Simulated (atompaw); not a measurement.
Pseudopotential generation for neon (Ne): PAW (atompaw), PBE, non-relativistic.

The input file (atompaw 4.2.0.5):

```
Ne 10
GGA-PBE loggrid 1500 logderivrange -5 5 251
2 2 0 0 0 0
0 0 0
c
v
v
1
1.65 1.50 1.15 1.65
y
-2.15
n
y
1.15
n
custom polynom2 7 10 vanderbiltortho gaussian
2 0 troulliermartins
1.65
1.65
1.65
1.65
PWSCFOUT
UPFDX 0.0125d0 UPFXMIN -7.d0 UPFZMESH 10.d0
END
```

Command:

```bash
atompaw < Ne.input > Ne.log
```

Resulting log (summary file):

```
Completed calculations for Ne (AE)

 Exchange-correlation type: GGA, Perdew-Burke-Ernzerhof

 Radial integration grid is logarithmic
 r0 =   7.7054372E-04 h =   7.7054372E-03   n =      1500 rmax =   8.0000000E+01

 Non-relativistic calculation

 AEatom converged in  28 iterations
   nz     =  10.00
   delta  =       3.887442145458E-17

 All Electron Orbital energies:
  n  l      occupancy      energy
  1  0      2.0000000E+00 -6.0978672E+01
  2  0      2.0000000E+00 -2.6663688E+00
  2  1      6.0000000E+00 -9.8100754E-01

 Total energy
   Total                    :     -257.73285550303700

 ---
 Completed calculations for Ne (SC)

 Exchange-correlation type: GGA, Perdew-Burke-Ernzerhof

 Radial integration grid is logarithmic
 r0 =   7.7054372E-04 h =   7.7054372E-03   n =      1500 rmax =   8.0000000E+01

 Non-relativistic calculation

 SCatom converged in   1 iterations
   nz     =  10.00
   delta  =       5.529689704249E-17

 Valence Electron Orbital energies:
  n  l      occupancy      energy
   2  0      2.0000000E+00 -2.6663688E+00
   2  1      6.0000000E+00 -9.8100754E-01

 Total energy
   Total                    :     -257.73285550005608
   Valence                  :      -81.95261977750707

 PAW parameters:
       lmax =            1
         rc =    1.6582067666434328
        irc =          997
   rc_shape =    1.5000780094802182
    rc_vloc =    1.1541664413595016
    rc_core =    1.6582067666434328
   Vloc: Norm-conserving Troullier-Martins with l= 2;e=   0.0000E+00
   Projector type: improved polynomial pseudization + Vanderbilt ortho.
   Gaussian compensation charge shape with gausstol =   1.0000E-04

 Number of basis functions     4
 No.   n  nodes  l      Energy         Cp coeff         Occ
  1    2    1    0   -0.2666369E+01  0.9273744E+02  0.2000000E+01
  2  999    2    0   -0.2150000E+01  0.1249097E+00  0.0000000E+00
  3    2    0    1   -0.9810075E+00  0.5605359E-01  0.6000000E+01
  4  999    1    1    0.1150000E+01 -0.2307882E+01  0.0000000E+00

 Eigenvalues of overlap operator (in the basis of projectors):
    1        4.15121283E-03
    2        3.26927078E+00
    3        3.90731269E+02
    4        3.97238701E+02

 Orbital leakage outside PAW augmentation regions
   orb  is_core?  %out_of_sphere
   1 0    T           0.00
   2 0    F           5.48
   2 1    F          11.65

 Summary of PAW energies
   Total valence energy     :    -81.95258680265643
   Smooth energy            :     11.27734421337948
   One center               :    -93.22993101603591
   Smooth kinetic           :     11.64363766020678
   Vloc energy              :     -4.53614242958241
   Smooth exch-corr         :     -4.06270423872795
   One-center xc            :    -20.68634713887806
```

The run took about 0.3 s on one core of a shared server CPU.
